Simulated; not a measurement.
A made-up structure of C2H5BN (charge -1), closed shell:

B1  (-0.130, 0.464, -0.148)
C2  (0.256, 1.781, 0.365)
N3  (0.318, -0.725, 0.373)
C4  (-0.046, -1.856, -0.108)
H5  (-0.125, 2.664, -0.081)
H6  (0.917, 1.891, 1.185)
H7  (-0.848, 0.351, -1.038)
H8  (-0.737, -1.941, -0.964)
H9  (0.329, -2.781, 0.331)
(Å)

It is relaxed with PBE-D4/def2-SVPD and then PBE0-D4/def2-TZVPD. Atoms count as bonded within 1.22 times the sum of their covalent radii (H–H: 0.88 Å). The end point is not checked to be a true minimum.

(1) Does its bonding change? (Judge from chemistry; the calculation decides.)

## Answers

(1) The calculation gives: No: no bond forms or breaks.

Where it ends: The first stage lowers the energy by 0.46 eV in 5 steps. It ends as C₂H₅BN ([CH2][BH][N][CH2]), total charge -1:
| atom | x (Å) | y (Å) | z (Å) |
| --- | --- | --- | --- |
| B1 | -0.1570 | 0.5057 | -0.1798 |
| C2 | 0.2475 | 1.7907 | 0.3548 |
| N3 | 0.3440 | -0.7783 | 0.4043 |
| C4 | -0.0238 | -1.8826 | -0.0810 |
| H5 | -0.0950 | 2.7475 | -0.0424 |
| H6 | 0.9308 | 1.8839 | 1.2017 |
| H7 | -0.9279 | 0.3850 | -1.1357 |
| H8 | -0.7181 | -1.9661 | -0.9416 |
| H9 | 0.3335 | -2.8378 | 0.3341 |

Labels in which every atom is bracketed show which atoms are joined, not bond orders.

For scale, one of the runs: PBE0-D4/def2-TZVPD relaxation, 193 basis functions, launched by `dft run in.yaml --threads 2 --pin off --events-out ev --progress --plain --max-ram 4352MiB`. Hardware: 2 CPU threads of an Arm Neoverse V1, shared host. Wall time about 32 s.
